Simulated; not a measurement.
**Worked example: the step energy**

An elementary step of CH$_{6}$AlCl$_{2}$N, closed shell (CH₃AlCl₂ ([CH3][Al]([Cl])[Cl]) + NH₃ → AlNH₂Cl₂ ([NH2][Al]([Cl])[Cl]) + CH₄; Al–C, H–N broken or loosened, Al–N, C–H formed or tightened). “Start” and “end” are the PBE0-D4/def2-TZVP structures reached by relaxing down either side of its saddle point, with the molecules still in contact.

Computed with an electronic-structure code (basis: def2-TZVPP and def2-QZVPP); correlated methods freeze the cores.

Energies in eV:

| quantity | end | start |
| --- | --- | --- |
| Hartree–Fock, triple zeta (X = 3) | -34204.80060 | -34205.14043 |
| Hartree–Fock, quadruple zeta (X = 4) | -34205.82621 | -34206.15424 |
| MP2 correlation, X = 3 | -23.49234 | -23.57585 |
| MP2 correlation, X = 4 | -25.50329 | -25.60087 |
| CCSD(T) correlation, X = 3 | -26.09398 | -26.17993 |

**Question.** Work out the step energy at the basis limit: extrapolate Hartree–Fock as E(X) = E∞ + A exp(−7.88 √X) and the MP2 correlation as E(X) = E∞ + B X^−2.97 (the exponents that Neese and Valeev fitted for def2-TZVPP and QZVPP), then add CCSD(T) − MP2 in triple zeta.

**Answer.** Each step is linear, so take the differences first (end − start): Hartree–Fock 0.33983 (X = 3) and 0.32803 (X = 4); MP2 correlation 0.08351 and 0.09758; CCSD(T) correlation 0.08595.
Two points give E∞ = E(4) + w [E(4) − E(3)], with w = 1/(exp(7.88 (2 − √3)) − 1) = 0.1377 for Hartree–Fock and w = 1/((4/3)^2.97 − 1) = 0.7407 for the correlation.
Hartree–Fock: 0.32803 + 0.1377 × (-0.01180) = 0.3264 eV.
MP2 correlation: 0.09758 + 0.7407 × 0.01407 = 0.1080 eV.
CCSD(T) − MP2: 0.08595 − 0.08351 = 0.0024 eV.
Sum: 0.3264 + 0.1080 + 0.0024 = 0.4368 eV, or 10.07 kcal/mol. Plain CCSD(T) in triple zeta gives 0.4258 eV, so the larger basis shifts the result by 0.0110 eV.

T1 diagnostic: at most 0.010.

The step is the kind of exchange with an N–H group that builds nitride films in atomic layer and chemical vapour deposition.

Labels in which every atom is bracketed show which atoms are joined, not bond orders.

For scale, one of the runs: CCSD(T)/def2-TZVPP, 272 basis functions, launched by `dft run in.yaml --threads 8 --pin off --events-out ev --progress --plain --max-ram 19148MiB`. Time: 120 s of wall clock on 8 CPU threads of an Arm Neoverse V1; the host was shared. Peak host memory: 6.7 GiB.
